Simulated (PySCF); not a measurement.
B(H)3(PH3) (BH6P), SMILES B.P (of its parts, which are bonded in the computed structure), neutral, multiplicity 1. Geometry optimised at B3LYP-D3(BJ)/def2-TZVP. The isomer is the one that the SMILES or the coordinates give; other isomers of the formula were not compared.

The numbers are results of B3LYP-D3(BJ)/def2-TZVP (PySCF), not measurements.

Harmonic wavenumbers (cm⁻¹): 241, 385, 385, 535, 841, 841, 1029, 1102, 1132, 1132, 1155, 1155, 2448, 2460, 2468, 2468, 2528, 2528. Rotational constants (GHz): 57.34, 10.72, 10.72; symmetry number 3.

### Question
Work out the zero-point energy and the ideal-gas rigid-rotor harmonic-oscillator thermochemistry at 298.15 K and 1 atm.

### Answer
ZPE = ½ Σ hcν = ½ × 24833 cm⁻¹ = 35.50 kcal/mol. H − E(el) = 38.89 kcal/mol. Entropy in cal/(mol K): translation 37.52, rotation 19.23, vibration 5.12, total 61.88. G − E(el) = 20.44 kcal/mol. Cp = 16.69 cal/(mol K).
